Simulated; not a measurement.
Pa IV, configuration [Rn] 5f(up 1, down 1) (spins set by hand, not the high-spin state).

Method: scalar-relativistic Kohn-Sham, BLYP, spin-polarised, spherical densities, finite nucleus; Fermi nuclear charge, rms radius 5.6995 fm; computed with a radial shooting solver on a logarithmic mesh with Libxc functionals.

Energy parts (hartree):
| part | energy |
|---|---|
| total | -27190.4922 |
| kinetic | 31796.2894 |
| electron-nucleus | -68595.2095 |
| Hartree | 10071.5203 |
| exchange-correlation | -463.0924 |

Orbitals (lengths in bohr, moments of r in powers of bohr; <r^-3> diverges for s and p1/2; r(90%) holds 90 % of the orbital's charge):
orbital  occ.  eigenvalue (hartree)  r(90%)  <r^-3>
1s          2             -4149.743  0.0257       -
2s          2             -773.4215  0.0910       -
2p          6             -645.5418  0.0885   45350
3s          2             -195.1304   0.221       -
3p          6             -159.5088   0.231   10950
3d         10             -127.9642   0.217    1230
4s          2             -49.94014   0.466       -
4p          6             -38.29196   0.506    2861
4d         10             -26.35439   0.539   291.9
4f         14             -13.63425   0.562   64.74
5s          2             -11.62494   0.963       -
5p          6              -8.04728    1.09   665.6
5d         10              -4.23204    1.32   54.70
5f          2              -0.88481    2.41   4.969
6s          2              -2.48533    2.13       -
6p          6              -1.61901    2.62   110.4

The highest occupied level is 5f at -24.077 eV. The electron density at the nucleus is 6.301e+06 e/bohr^3 (large components only).

Cost: the run behind this needed 0.39 s on one thread (processor not recorded).
